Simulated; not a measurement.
Born–Oppenheimer molecular dynamics of BClFH2N (6 atoms, charge 0, multiplicity 1). It starts from a relaxed structure.

Method: RKS LDA/def2-SVP.

```json
{
 "ensemble": "NVT, Langevin thermostat",
 "time step": "0.5 fs",
 "steps asked": "250",
 "set temperature": "300 K",
 "friction": "0.001 /fs",
 "seed": "247404"
}
```

First frame:

```xyz
6
Properties=species:S:1:pos:R:3
B -0.051 -0.038 -0.061
F -0.002 -0.435 1.202
Cl 1.453 0.435 -0.848
N -1.261 0.003 -0.744
H -2.139 -0.269 -0.298
H -1.334 0.304 -1.716
```

Problem. What does the run give?

Solution. The run went to its last step.

| Quantity | Value |
| --- | --- |
| steps done | 250 |
| time covered | 125 fs |
| mean temperature over the second half | 164 K |
| spread of the potential energy over the second half | 4.1 meV per atom |
| mean potential energy of the second half above the start | 11.8 meV per atom |

The mean temperature of the second half is 45 % below the set value. A run of 0.12 ps of so small a system gives no equilibrium averages.

Problem. What happens to the structure?

Solution. The same pairs are bonded in the first frame and the last. Pairs count as bonded within 1.25 times the sum of covalent radii (0.12 Å more for H–H). The details hang on the random start.

Problem. How do temperature and energy run in time?

Solution. 
```tsv
time (fs)	T (K)	potential energy less start (eV)
0	250	0.000
4	184	0.044
8	151	0.082
12	138	0.102
16	74	0.143
20	122	0.107
24	186	0.053
28	212	0.042
32	229	0.035
36	193	0.057
40	140	0.096
44	128	0.103
48	143	0.095
52	138	0.092
56	161	0.069
60	164	0.052
64	169	0.047
68	197	0.041
72	187	0.057
76	126	0.099
80	126	0.107
84	130	0.097
88	138	0.090
92	177	0.063
96	225	0.031
100	222	0.042
104	164	0.073
108	128	0.089
112	108	0.110
116	138	0.088
120	192	0.051
124	189	0.043
```

Time of the run: 3.4 min on 1 thread of Arm Neoverse V2, with other jobs on the host, peak memory 0.11 GiB.
